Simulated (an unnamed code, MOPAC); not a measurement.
Species: KCl, net charge 0, singlet state. SMILES: [Cl-].[K+]
Coordinates optimised at B3LYP-D3(BJ)/def2-TZVP (unnamed code):
```xyz
2

K      0.0000     0.0000    -1.2757
Cl     0.0000     0.0000     1.4258
```
Charge 0, spin multiplicity 1.

Unscaled harmonic wavenumbers (cm⁻¹) in rising order, each level at its own minimum reached from this structure; the order of modes can differ between levels, and a negative number is imaginary. B3LYP-D3(BJ)/def2-TZVP (unnamed code): 272.

PM3 (MOPAC): 246. Zero-point energy 0.4 against 0.4 kcal/mol.

PM7 (MOPAC): 341. Zero-point energy 0.5 against 0.4 kcal/mol.

HF/6-31G* with LANL2DZ past Ar (unnamed code): 255. Zero-point energy 0.4 against 0.4 kcal/mol.

B3LYP/6-31G* with LANL2DZ past Ar (unnamed code): 256. Zero-point energy 0.4 against 0.4 kcal/mol.
